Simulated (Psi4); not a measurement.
Here is a job for Psi4.
```
memory 2 GB

molecule {
0 1
  O     0.00956971    0.00206403    0.11338892
  H    -0.05579359    0.76362201   -0.46612807
  H    -0.02076411   -0.78013425   -0.44098332
}

set basis pcseg-1

energy('omp2')
print_variables()
```

Problem. What does this run give for the total energy, MP2 correlation energy, number of basis functions, nuclear repulsion energy?

Solution. 
- total energy: -76.2090 Eh
- MP2 correlation energy: -0.2047 Eh
- number of basis functions: 24
- nuclear repulsion energy: 9.1695 Eh
